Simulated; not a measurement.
`BB(C)C` + NH₃ → `CB(C)N` + BH₃ at 298.15 K and 1 bar (cleavage of the B–B bond).

Computed with an electronic-structure code on PBE0-D4/def2-TZVP structures; ΔE is electronic, products minus reactants. CBS: MP2 limit from def2 TZ/QZ plus the TZ coupled-cluster correction, frozen cores. This one scheme is used for every species. Each species was taken in one conformer, which may not be the lowest.

| species | CCSD(T)/CBS energy (Eh) | H − E (kJ/mol) | S (J/(mol·K)) |
| --- | --- | --- | --- |
| `BB(C)C` | -130.47941 | 273.0 | 320.8 |
| NH₃ | -56.50880 | 100.5 | 192.4 |
| `CB(C)N` | -160.48988 | 294.3 | 311.2 |
| BH₃ | -26.55200 | 78.7 | 188.3 |

H − E and S are ideal-gas, rigid-rotor, harmonic terms from PBE0-D4/def2-TZVP, for one conformer and one mirror image of each species. 1 Eh = 2625.50 kJ/mol, R = 8.31446 J/(mol·K).

By hand: ΔE, ΔH, ΔS and ΔG.

ΔE = (-160.48988) + (-26.55200) − (-130.47941) − (-56.50880) = -0.05367 Eh = -140.9 kJ/mol. Δ(H − E) = 294.3 + 78.7 − 273.0 − 100.5 = -0.5, so ΔH = -141.4 kJ/mol. ΔS = 311.2 + 188.3 − 320.8 − 192.4 = -13.7 J/(mol·K). ΔG = -141.4 − 298.15 × (-13.7)/1000 = -137.3 kJ/mol.

By hand: the equilibrium constant, and the temperature at which ΔG would vanish if ΔH and ΔS stayed fixed.

log₁₀ K = −ΔG/(RT ln 10) = 24.1. ΔG = 0 at ΔH/ΔS = 10321 K, far beyond where these terms or the molecules hold.

The number of gas molecules stays the same, so ΔS is small and ΔH decides. A doubt of 5 kJ/mol in ΔE shifts log₁₀ K by 0.9 here. Other conformers and mirror images would add mixing entropy, several J/(mol·K) or more a flexible species. These are equilibria of isolated gas molecules and say nothing of rates. Largest T1 diagnostic: 0.011 (customary marks: 0.02 for closed shells, 0.045 for open ones).

Wall times of runs on species here (4 to 12 atoms): PBE0-D4/def2-TZVP relaxation (4 runs), 2 to 34 s each; PBE0-D4/def2-TZVP vibrational analysis (4 runs), 3.5 s to 3.2 min each. They ran on 2 threads of AMD EPYC 7R13 or Arm Neoverse V2 (where recorded). Some hosts were shared, so the times are rough. The program was a development build.
